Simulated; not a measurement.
Reactions of `C=C([SeH])CN`.

Computed with an electronic-structure code on PBE0-D4/def2-TZVP structures; ΔE is electronic, products minus reactants. CCSD(T)/CBS is the MP2 limit (def2-TZVPP, def2-QZVPP) plus CCSD(T) − MP2 in def2-TZVPP, frozen cores. This one scheme is used for every species, atoms too. DFT in def2-TZVPP. Open shells (•) are unrestricted, without spin–orbit coupling. Spin–orbit coupling would lower the free atoms: a little for C; clearly for Se. def2 core potentials past Kr. For Br, Se, Sn, Ti outer-core shells are correlated without core-valence functions, so the limit isn't a true one: a few kJ/mol of doubt a bond, and 10 to 20 or more in all where bonds break to atoms. Scalar relativity is left out up to krypton. One conformer a species, not always the lowest.

```csv
reaction,PBE0-D4 (kJ/mol)
`C=C([SeH])CN` + `C[SiH2]Br` → `[SeH][SiH2]Br` + `C=C(C)CN`,-58
`C=C([SeH])CN` → 3 C• + 7 H• + N• + Se•,4508
`C=C([SeH])CN` + `[OH][SnH3]` → `[OH][SnH2][SeH]` + `C=CCN`,-108
`C=C([SeH])CN` + H–F → `C=C(F)[SeH]` + CH₃NH₂,59
`C=C([SeH])CN` + H₂ → H₂Se + `C=CCN`,-40
`C=C([SeH])CN` + H₂ → `C=C(C)[SeH]` + NH₃,-90
`C=C([SeH])CN` + `[NH2][Sn]([NH2])([F])[F]` → `[NH2][Sn]([F])([F])[SeH]` + `C=C(N)CN`,-87
`C=C([SeH])CN` + `CO[SiH](Cl)Cl` → `CO[Si](Cl)(Cl)[SeH]` + `C=CCN`,-79
`C=C([SeH])CN` + `[NH2][Ti]([OH])([F])[F]` → `[OH][Ti]([F])([F])[SeH]` + `C=C(N)CN`,-43
`C=C([SeH])CN` + HCl → `C=C(Cl)[SeH]` + CH₃NH₂,47
```

Problem. Give the CCSD(T)/CBS values in the same order. (Best estimate.)

Solution. The calculation gave: -58, 4476, -116, 70, -42, -93, -72, -80, -29, 49 kJ/mol.

Largest T1 diagnostic: 0.024, for `[NH2][Ti]([OH])([F])[F]`.

Wall-clock times of runs on species here (2 to 14 atoms): PBE0-D4/def2-TZVPP single point (23 runs), 0.05 to 6 s each on 2 to 4 threads, plus one NVIDIA H100 GPU for one of the runs; CCSD(T)/def2-TZVPP single point (23 runs), 0.1 s to 7.2 min each on 2 to 4 threads, plus one NVIDIA H100 GPU for 2 of the runs. They ran on various AMD EPYC, Arm Neoverse and Intel Xeon processors (where recorded). Some hosts and some GPUs were shared, so the times are rough. The program was a development build.
